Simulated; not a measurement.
`BC(C)Cl` + `OC(F)Cl` → `BOC(F)Cl` + `CCCl` at 400 K and 1 bar (ligand exchange at a B–C bond).

Gas-phase electronic energies from the program, PBE0-D4/def2-TZVP geometries. CCSD(T)/CBS is the MP2 limit (def2-TZVPP, def2-QZVPP) plus CCSD(T) − MP2 in def2-TZVPP, frozen cores. Each species was taken in one conformer, which may not be the lowest. Close contacts that the SMILES don't draw, and that count in the energies: Cl···B 2.13 Å in `BC(C)Cl`.

```csv
species,CCSD(T)/CBS energy (Eh),H − E (kJ/mol),S (J/(mol·K))
`BC(C)Cl`,-564.27298,229.4,328.1
`OC(F)Cl`,-673.99326,114.6,306.3
`BOC(F)Cl`,-699.41246,150.9,344.1
`CCCl`,-538.89655,195.0,294.4
```

H − E and S are ideal-gas, rigid-rotor, harmonic terms from PBE0-D4/def2-TZVP, for one conformer and one mirror image of each species. 1 Eh = 2625.50 kJ/mol, R = 8.31446 J/(mol·K).

Task: By hand: ΔE, ΔH, ΔS and ΔG.

Result: ΔE = (-699.41246) + (-538.89655) − (-564.27298) − (-673.99326) = -0.04277 Eh = -112.3 kJ/mol. Δ(H − E) = 150.9 + 195.0 − 229.4 − 114.6 = 1.9, so ΔH = -110.4 kJ/mol. ΔS = 344.1 + 294.4 − 328.1 − 306.3 = 4.1 J/(mol·K). ΔG = -110.4 − 400 × (4.1)/1000 = -112.0 kJ/mol.

Task: By hand: the equilibrium constant, and the temperature at which ΔG would vanish if ΔH and ΔS stayed fixed.

Result: log₁₀ K = −ΔG/(RT ln 10) = 14.6. ΔH and −TΔS have one sign here, so there is no such temperature. One of them is within its doubt of zero, so this could turn.

The number of gas molecules stays the same, so ΔS is small and ΔH decides. A doubt of 5 kJ/mol in ΔE shifts log₁₀ K by 0.7 here. Other conformers and mirror images would add mixing entropy, several J/(mol·K) or more a flexible species. These are equilibria of isolated gas molecules and say nothing of rates. Largest T1 diagnostic: 0.013 (customary marks: 0.02 for closed shells, 0.045 for open ones).

Wall times of runs on species here (6 to 10 atoms): PBE0-D4/def2-TZVPP single point (4 runs), 1.7 to 6 s each; MP2/def2-QZVPP single point (4 runs), 8.5 to 42 s each; PBE0-D4/def2-TZVP relaxation (4 runs), 12 to 56 s each; CCSD(T)/def2-TZVPP single point (4 runs), 26 s to 2.7 min each; PBE0-D4/def2-TZVP vibrational analysis (4 runs), 47 s to 4.3 min each. They ran on 2 threads of various Arm Neoverse processors. The hosts were shared, and the program was a development build.
